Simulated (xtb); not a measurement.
xtb input (GFN2-xTB):

```bash
xtb mol.xyz --gfn 2 --sp --chrg 0 --uhf 2
```
mol.xyz:
```
2

B     -0.00000000    -0.00000000    -0.78400376
B      0.00000000     0.00000000     0.78400376
```

Output:

```
           -------------------------------------------------
          |                Calculation Setup                |
           -------------------------------------------------

           -------------------------------------------------
          |                 G F N 2 - x T B                 |
           -------------------------------------------------

        Reference                      10.1021/acs.jctc.8b01176
      * Hamiltonian:
        H0-scaling (s, p, d)           1.850000    2.230000    2.230000
        zeta-weighting                 0.500000
      * Dispersion:
        s8                             2.700000
        a1                             0.520000
        a2                             5.000000
        s9                             5.000000
      * Repulsion:
        kExp                           1.500000    1.000000
        rExp                           1.000000
      * Coulomb:
        alpha                          2.000000
        third order                    shell-resolved
        anisotropic                    true
        a3                             3.000000
        a5                             4.000000
        cn-shift                       1.200000
        cn-exp                         4.000000
        max-rad                        5.000000

          ...................................................
          :                      SETUP                      :
          :.................................................:
          :  # basis functions                   8          :
          :  # atomic orbitals                   8          :
          :  # shells                            4          :
          :  # electrons                         6          :
          :  max. iterations                   250          :
          :  Hamiltonian                  GFN2-xTB          :
          :  restarted?                      false          :
          :  GBSA solvation                  false          :
          :  PC potential                    false          :
          :  electronic temp.          300.0000000     K    :
          :  accuracy                    1.0000000          :
          :  -> integral cutoff          0.2500000E+02      :
          :  -> integral neglect         0.1000000E-07      :
          :  -> SCF convergence          0.1000000E-05 Eh   :
          :  -> wf. convergence          0.1000000E-03 e    :
          :  Broyden damping             0.4000000          :
          :  net charge                          0          :
          :  unpaired electrons                  2          :
          ...................................................

 iter      E             dE          RMSdq      gap      omega  full diag
   1     -2.1544762 -0.215448E+01  0.214E+01    1.03       0.0  T
   2     -2.1549918 -0.515667E-03  0.127E+01    1.08       1.0  T
   3     -2.1575229 -0.253107E-02  0.901E+00    1.20       1.0  T
   4     -2.1575659 -0.429782E-04  0.894E+00    1.20       1.0  T
   5     -2.1579827 -0.416834E-03  0.744E+00    1.19       1.0  T
   6     -2.1596685 -0.168583E-02  0.226E+00    1.18       1.0  T
   7     -2.1597418 -0.732840E-04  0.223E-01    1.19       1.0  T
   8     -2.1597431 -0.125915E-05  0.677E-02    1.19       1.0  T
   9     -2.1597432 -0.730126E-07  0.548E-02    1.19       1.3  T
  10     -2.1597432 -0.280412E-08  0.170E-02    1.19       4.2  T
  11     -2.1597432 -0.486327E-08  0.316E-04    1.19     223.9  T
  12     -2.1597432  0.612843E-11  0.104E-04    1.19     681.7  T

   *** convergence criteria satisfied after 12 iterations ***

         #    Occupation            Energy/Eh            Energy/eV
      -------------------------------------------------------------
         1        2.0000           -0.3927768             -10.6880
         2        1.6316           -0.2716286              -7.3914
         3        1.1842           -0.2697029              -7.3390
         4        1.1842           -0.2697029              -7.3390 (HOMO)
         5                         -0.2259014              -6.1471 (LUMO)
         6                         -0.1126197              -3.0645
         7                         -0.1126197              -3.0645
         8                          0.6395242              17.4023
      -------------------------------------------------------------
                  HL-Gap            0.0438015 Eh            1.1919 eV
             Fermi-level           -0.2592877 Eh           -7.0556 eV

 transition dipole moment (au) for excitation:           3           4
     X       Y       Z
   0.0000   0.0000  -0.0000  total (au/Debye):    0.000   0.000
 dE (eV)             :    0.000
 oscillator strength :  0.99006E-46

 SCC (total)                   0 d,  0 h,  0 min,  0.001 sec
 SCC setup                      ...        0 min,  0.000 sec (  4.909%)
 Dispersion                     ...        0 min,  0.000 sec (  1.574%)
 classical contributions        ...        0 min,  0.000 sec (  0.755%)
 integral evaluation            ...        0 min,  0.000 sec (  9.828%)
 iterations                     ...        0 min,  0.001 sec ( 59.507%)
 molecular gradient             ...        0 min,  0.000 sec ( 10.395%)
 printout                       ...        0 min,  0.000 sec ( 12.393%)

         :::::::::::::::::::::::::::::::::::::::::::::::::::::
         ::                     SUMMARY                     ::
         :::::::::::::::::::::::::::::::::::::::::::::::::::::
         :: total energy              -2.143941774467 Eh    ::
         :: gradient norm              0.133362838085 Eh/a0 ::
         :: HOMO-LUMO gap              1.191900359144 eV    ::
         ::.................................................::
         :: SCC energy                -2.159743171444 Eh    ::
         :: -> isotropic ES            0.011601095142 Eh    ::
         :: -> anisotropic ES          0.000668257745 Eh    ::
         :: -> anisotropic XC         -0.006502316393 Eh    ::
         :: -> dispersion             -0.000530890266 Eh    ::
         :: repulsion energy           0.015801396978 Eh    ::
         :: add. restraining           0.000000000000 Eh    ::
         :: total charge              -0.000000000041 e     ::
         :::::::::::::::::::::::::::::::::::::::::::::::::::::

           -------------------------------------------------
          |                Property Printout                |
           -------------------------------------------------

    * Orbital Energies and Occupations

         #    Occupation            Energy/Eh            Energy/eV
      -------------------------------------------------------------
         1        2.0000           -0.3927768             -10.6880
         2        1.6316           -0.2716286              -7.3914
         3        1.1842           -0.2697029              -7.3390
         4        1.1842           -0.2697029              -7.3390 (HOMO)
         5                         -0.2259014              -6.1471 (LUMO)
         6                         -0.1126197              -3.0645
         7                         -0.1126197              -3.0645
         8                          0.6395242              17.4023
      -------------------------------------------------------------
                  HL-Gap            0.0438015 Eh            1.1919 eV
             Fermi-level           -0.2592877 Eh           -7.0556 eV

     #   Z          covCN         q      C6AA      α(0)
     1   5 B        0.975    -0.000    66.793    17.192
     2   5 B        0.975     0.000    66.793    17.192

 Mol. C6AA /au·bohr⁶  :        267.173077
 Mol. C8AA /au·bohr⁸  :      10645.884227
 Mol. α(0) /au        :         34.384340

Wiberg/Mayer (AO) data.
largest (>0.10) Wiberg bond orders for each atom

 ---------------------------------------------------------------------------
Note: The following floating-point exceptions are signalling: IEEE_DENORMAL
normal termination of xtb
     #   Z sym  total        # sym  WBO       # sym  WBO       # sym  WBO
 ---------------------------------------------------------------------------
     1   5 B    2.538 --     2 B    2.538
     2   5 B    2.538 --     1 B    2.538
 ---------------------------------------------------------------------------

Topologies differ in total number of bonds
Writing topology from bond orders to xtbtopo.mol

molecular dipole:
                 x           y           z       tot (Debye)
 q only:        0.000       0.000       0.000
   full:        0.000      -0.000       0.000       0.000
molecular quadrupole (traceless):
                xx          xy          yy          xz          yz          zz
 q only:        0.000       0.000       0.000       0.000       0.000      -0.000
  q+dip:       -1.947       0.000      -1.947       0.000      -0.000       3.893
   full:       -0.787      -0.000      -0.787       0.000      -0.000       1.574

           -------------------------------------------------
          | TOTAL ENERGY               -2.143941774467 Eh   |
          | GRADIENT NORM               0.133362838085 Eh/α |
          | HOMO-LUMO GAP               1.191900359144 eV   |
           -------------------------------------------------

------------------------------------------------------------------------
------------------------------------------------------------------------
 total:
 SCF:
```
